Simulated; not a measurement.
The structure below was handed to an optimiser as a first guess. C2H4Ge2, drawn as [H][Ge@SP1]1=[C]([GeH])[CH2]1.

```xyz
8

Ge     2.1114     0.7680    -0.8236
Ge    -1.4222     0.7630     0.1037
C     -0.5072    -0.9825    -0.0033
C      0.3268     0.2244    -0.3140
H      2.9973     0.5546     0.4461
H     -2.4269     1.7478     0.4276
H     -0.3365    -1.3989     0.9965
H     -0.7426    -1.6764    -0.8330
```
Charge 0, spin multiplicity 1.

Problem. Describe the outcome of relaxing it with B3LYP (VWN5)/def2-TZVP, restricted.

Solution. After 32 energy evaluations the energy has fallen by 316.1 kJ/mol and it rearranges. Against the intended bonding: No longer counted as bonds: Ge2–C3 (1.97 → 3.11 Å). Newly counted as bonds: Ge1–Ge2 (3.65 → 2.63 Å), Ge1–H6 (4.81 → 1.82 Å), Ge2–H5 (4.44 → 1.82 Å). The end point (C2v): minimum.

Final geometry:
```xyz
8

Ge     1.3616     1.1227    -0.2720
Ge    -1.0745     1.2414     0.7016
C     -0.1909    -1.5725    -0.2858
C     -0.0337    -0.2778    -0.0507
H      0.5932     1.6746     1.2799
H     -0.1345     2.1036    -0.5930
H      0.5906    -2.1876    -0.7301
H     -1.1116    -2.1044    -0.0499
```

Another start of this set ends 43.4 kJ/mol lower at this level ([CH3][Ge]1=[Ge]=[CH]1; Cs). Bonds are judged by distance (1.2 times the sum of covalent radii, 1.32 for bridging hydrogen, 1.5 where pieces are held stiffly; atoms across a flat four-ring of two O, N, S or halogen bridges, and doubly bridged s-block atoms, are not joined).
